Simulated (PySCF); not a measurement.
**Working out the ionisation energy of Pb**

Pb [Xe] 4f14 5d10 6s2 6p2 (3P) → Pb⁺ [Xe] 4f14 5d10 6s2 6p1 (2P). All numbers are calculated (PySCF 2.14, scalar relativity by spin-free X2C-1e, in aug-cc-pVQZ-DK3 (10s9p7d4f2g, 118 functions)). Frozen: [Xe] 4f14 5d10. Energies in hartree (1 hartree = 27.21139 eV):

```json
{"part": "UHF", "Pb (lower)": "-20877.725939", "Pb⁺ (upper)": "-20877.484309"}
{"part": "CCSD correlation", "Pb (lower)": "-0.049024", "Pb⁺ (upper)": "-0.037394"}
{"part": "(T)", "Pb (lower)": "-0.001262", "Pb⁺ (upper)": "-0.000472"}
```

**Question.** What does Hartree-Fock give?

**Answer.** (-20877.484309) − (-20877.725939) = 0.241630 hartree = 6.575 eV.

**Question.** What do CCSD and CCSD(T) give?

**Answer.** The CCSD correlation energies differ by 0.011630 hartree = 0.316 eV and the triples by 0.000790 hartree = 0.021 eV, so CCSD gives 6.891 eV and CCSD(T) 6.912 eV.

Reference: 7.417 eV (measured; NIST Atomic Spectra Database, ionization energies), between the lowest levels; spin-orbit coupling is absent from the calculation.

What remains against the reference includes basis incompleteness, the frozen core and higher excitations.
